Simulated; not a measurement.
C₂H₈N₂Si, SMILES `C[SiH](N)C=N`, relaxed with RKS PBE-D4/def2-SVP in the Gaussian-basis code of the program from a rough embedded geometry. The force threshold is 0.03 eV/Å; the program also tests the step.

Total charge 0; spin multiplicity 1.

Start:

```xyz
13

C    -1.714    0.302    0.384
Si    0.014    0.367   -0.313
N     0.265   -0.985   -1.347
C     1.359    0.341    1.115
N     2.064   -0.673    1.295
H    -1.890    1.266    0.963
H    -1.877   -0.525    1.007
H    -2.412    0.342   -0.429
H     0.186    1.543   -1.179
H     1.178   -0.916   -1.725
H    -0.410   -0.962   -2.082
H     1.426    1.293    1.680
H     1.810   -1.393    0.630
```

(1) By how much does the energy fall, and how many steps does the optimiser take? (Best estimate.)

(2) Which bonds change most? (Estimate.)

(3) Give the relaxed structure. (An estimate is asked.)

## Answers

(1) The calculation gave: 54.71 kJ/mol, in 10 steps, 3 of them rejected.

(2) The calculation gave: C1–H7 from 1.048 to 1.109 Å; Si2–C4 from 1.962 to 1.912 Å; Si2–H9 from 1.470 to 1.514 Å; C4–N5 from 1.248 to 1.287 Å.

(3) The program gave:
```xyz
13

C    -1.712    0.358    0.331
Si    0.044    0.497   -0.343
N     0.365   -0.928   -1.318
C     1.338    0.384    1.060
N     2.005   -0.687    1.308
H    -1.926    1.188    1.035
H    -1.843   -0.597    0.877
H    -2.466    0.406   -0.482
H     0.203    1.819   -1.063
H     1.167   -0.916   -1.955
H    -0.428   -1.373   -1.786
H     1.534    1.261    1.724
H     1.719   -1.412    0.612
```
